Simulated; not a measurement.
All-electron atom: Th+ in [Rn] 6d1 7s2.

All-electron calculation, Dirac Kohn-Sham, XLYP, spin-unpolarised, spherical densities, point nucleus; open shells are shared between the two j in proportion to 2j + 1. Program: a radial shooting solver on a logarithmic mesh with Libxc functionals.

Energy parts (Ry):
total: -53077.7251
kinetic: 64388.9277
electron-nucleus: -136352.4431
Hartree: 19809.5721
exchange-correlation: -923.7818

Orbitals (lengths in bohr, moments of r in powers of bohr; <r^-3> diverges for s and p1/2):
orbital,occ.,eigenvalue (Ry),<r^2>,<r^-3>,<1/r>,<r>
1s1/2,2,-8073.068,0.0002780,-,118.3,0.01408
2s1/2,2,-1495.757,0.004112,-,29.76,0.05841
2p1/2,2,-1440.983,0.002848,-,29.65,0.04745
2p3/2,4,-1188.436,0.004017,32630,22.22,0.05741
3s1/2,2,-375.1665,0.02660,-,10.84,0.1520
3p1/2,2,-350.3639,0.02396,-,10.74,0.1430
3p3/2,4,-292.5190,0.03013,8015,8.776,0.1610
3d3/2,4,-253.0586,0.02267,1423,8.679,0.1390
3d5/2,6,-241.1964,0.02432,1109,8.275,0.1443
4s1/2,2,-94.68301,0.1241,-,4.640,0.3314
4p1/2,2,-83.60239,0.1243,-,4.526,0.3303
4p3/2,4,-68.69331,0.1525,2086,3.850,0.3664
4d3/2,4,-50.99042,0.1530,345.2,3.667,0.3643
4d5/2,6,-48.23507,0.1622,262.0,3.526,0.3753
4f5/2,6,-25.01454,0.1589,63.48,3.248,0.3677
4f7/2,8,-24.31217,0.1635,59.57,3.195,0.3732
5s1/2,2,-21.25515,0.5444,-,2.038,0.6978
5p1/2,2,-17.04126,0.5962,-,1.925,0.7286
5p3/2,4,-13.62200,0.7324,476.6,1.678,0.8078
5d3/2,4,-7.47356,0.9485,64.05,1.453,0.9138
5d5/2,6,-6.97104,1.008,47.99,1.401,0.9422
6s1/2,2,-3.88588,2.622,-,0.8670,1.533
6p1/2,2,-2.66633,3.282,-,0.7690,1.711
6p3/2,4,-2.08002,4.176,79.47,0.6695,1.929
6d3/2,0.4,-0.71246,9.038,6.003,0.4561,2.802
6d5/2,0.6,-0.66635,9.814,4.362,0.4366,2.920
7s1/2,2,-0.73130,15.60,-,0.3386,3.736
7p1/2,0,-0.48316,23.01,-,0.2769,4.531
7p3/2,0,-0.41098,28.81,9.927,0.2455,5.076

The highest occupied level is 6d5/2 at -9.066 eV. Summed over all electrons, <r^2> = 89.71 bohr^2, which gives a Langevin (diamagnetic) susceptibility term of -71.1 x 10^-6 cm^3/mol.

Time and hardware: the run behind this took 0.23 s of wall time on one thread (processor not recorded).
